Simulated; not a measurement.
The numbers below are computed, except where a source is named.
Po3+, 81 electrons, occupied as [Hg] 6p1.

Code: a radial shooting solver on a logarithmic mesh with Libxc functionals. Model: Dirac Kohn-Sham, exchange-only LDA, spin-unpolarised, spherical densities, point nucleus; open shells fill j = l - 1/2 first.

Energy parts (hartree):
total: -22225.3901
kinetic: 26125.0247
electron-nucleus: -56400.8023
Hartree: 8435.9574
exchange: -385.5699

Orbitals (lengths in bohr, moments of r in powers of bohr; r(max) is where P^2 peaks; r(90%) holds 90 % of the orbital's charge):
| orbital | occ. | eigenvalue (hartree) | <r^2> | r(90%) | <r^4> | r(max) |
|---|---|---|---|---|---|---|
| 1s1/2 | 2 | -3420.193 | 0.0003356 | 0.0285 | 3.137e-07 | 0.009476 |
| 2s1/2 | 2 | -617.5499 | 0.005020 | 0.102 | 0.00004450 | 0.05549 |
| 2p1/2 | 2 | -593.7278 | 0.003519 | 0.0887 | 0.00002608 | 0.04041 |
| 2p3/2 | 4 | -503.5304 | 0.004697 | 0.101 | 0.00004329 | 0.04837 |
| 3s1/2 | 2 | -150.5824 | 0.03251 | 0.248 | 0.001602 | 0.1562 |
| 3p1/2 | 2 | -139.7992 | 0.02947 | 0.240 | 0.001381 | 0.1453 |
| 3p3/2 | 4 | -119.5384 | 0.03576 | 0.263 | 0.002003 | 0.1613 |
| 3d3/2 | 4 | -101.8988 | 0.02717 | 0.237 | 0.001302 | 0.1249 |
| 3d5/2 | 6 | -97.61848 | 0.02887 | 0.243 | 0.001454 | 0.1293 |
| 4s1/2 | 2 | -35.74098 | 0.1548 | 0.531 | 0.03454 | 0.3502 |
| 4p1/2 | 2 | -31.03530 | 0.1564 | 0.538 | 0.03614 | 0.3472 |
| 4p3/2 | 4 | -25.99957 | 0.1870 | 0.588 | 0.05147 | 0.3796 |
| 4d3/2 | 4 | -18.35290 | 0.1924 | 0.608 | 0.05806 | 0.3697 |
| 4d5/2 | 6 | -17.41353 | 0.2028 | 0.623 | 0.06439 | 0.3795 |
| 4f5/2 | 6 | -7.45683 | 0.2163 | 0.673 | 0.08928 | 0.3320 |
| 4f7/2 | 8 | -7.23709 | 0.2224 | 0.682 | 0.09433 | 0.3365 |
| 5s1/2 | 2 | -7.28977 | 0.7336 | 1.15 | 0.7694 | 0.7533 |
| 5p1/2 | 2 | -5.62770 | 0.8299 | 1.23 | 1.010 | 0.7858 |
| 5p3/2 | 4 | -4.62031 | 1.009 | 1.36 | 1.500 | 0.8618 |
| 5d3/2 | 4 | -2.27868 | 1.509 | 1.71 | 3.676 | 0.9815 |
| 5d5/2 | 6 | -2.15015 | 1.612 | 1.77 | 4.207 | 1.011 |
| 5f5/2 | 0 | -0.40451 | 13.37 | 5.32 | 325.5 | 2.740 |
| 5f7/2 | 0 | -0.40236 | 13.62 | 5.37 | 336.1 | 2.776 |
| 6s1/2 | 2 | -1.55079 | 4.198 | 2.77 | 25.47 | 1.748 |
| 6p1/2 | 1 | -1.15520 | 5.530 | 3.20 | 44.96 | 1.975 |
| 6p3/2 | 0 | -1.02295 | 6.683 | 3.51 | 65.13 | 2.186 |
| 7s1/2 | 0 | -0.58053 | 19.22 | 5.84 | 511.4 | 3.945 |

The highest occupied level is 6p1/2 at -31.434 eV. For comparison, the ionisation energy in NIST's Atomic Spectra Database is 36 eV (theoretical). In exact Kohn-Sham theory the highest level is minus the ionisation energy, but local and semilocal functionals leave it too shallow, through self-interaction and a potential that decays too fast; potentials with the right tail come closer. Summed over all electrons, <r^2> = 43.82 bohr^2, which gives a Langevin (diamagnetic) susceptibility term of -34.7 x 10^-6 cm^3/mol. The density falls to 0.001 e/bohr^3 at r = 3.62 bohr.

Beside tabulated values, note that spin-unpolarised runs miss the spin-polarisation part of the exchange energy of open shells.

Timing: the calculation behind this took 0.17 s of wall time on one thread (processor not recorded).
